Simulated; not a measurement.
Input (RI-MP2/aug-cc-pVQZ): A basis named .json is the Basis Set Exchange file of that set.

Input:
```yaml
crystal:
  periodic: [false, false, false]
  atoms:
    - {symbol: C, position_ang: [1.30511154, -0.19030126, 0.16000243]}
    - {symbol: C, position_ang: [0.10291222, -0.01500586, 0.01261670]}
    - {symbol: C, position_ang: [-1.21447998, 0.17708606, -0.14889130]}
    - {symbol: H, position_ang: [2.36004904, -0.34412407, 0.28933434]}
    - {symbol: H, position_ang: [-1.58759968, 1.04652208, -0.68808273]}
    - {symbol: H, position_ang: [-1.93371204, -0.53307168, 0.25638137]}
basis:
  gaussian:
    orbitals: aug-cc-pVQZ
    fitting: {mean_field: def2-universal-jkfit, correlation: aug-cc-pVQZ-RIFIT.json}
total_charge: 1
magnetization: {spin_polarized: false}
correlation: {method: mp2, electrons: outside_noble_gas}
```

End of the output:

```
integrals: 0.41 GiB planned
279 factors; integrals over basis functions are off by at most 3.8e0 eV
mean field: 0.99 GiB planned
mean field evaluation 1: about -3126.0282 eV, gradient 3.5e1 eV
mean field evaluation 2: about -3128.6378 eV, gradient 1.5e1 eV
mean field evaluation 4: about -3129.2204 eV, gradient 1.5e0 eV
mean field evaluation 8: about -3129.2318 eV, gradient 4.5e-6 eV
mean field -3129.23183232 eV, -114.9971487684 hartree, gradient 3.8e-6 eV, S^2 0.000000; 0 other end points of the search recorded, 0 dependent functions left out; unrestricted orbitals would lower it
3 core orbitals not correlated
744 factors; their error is unknown
reference -3129.23183232 eV, -114.9971487684 hartree; 7, 7 occupied and 368, 368 virtual orbitals, 744 factors
second order -12.39132058 eV of doubles, -0.00000000 eV of singles
Total energy: -3141.62315291 eV, -115.4525214007 hartree
```
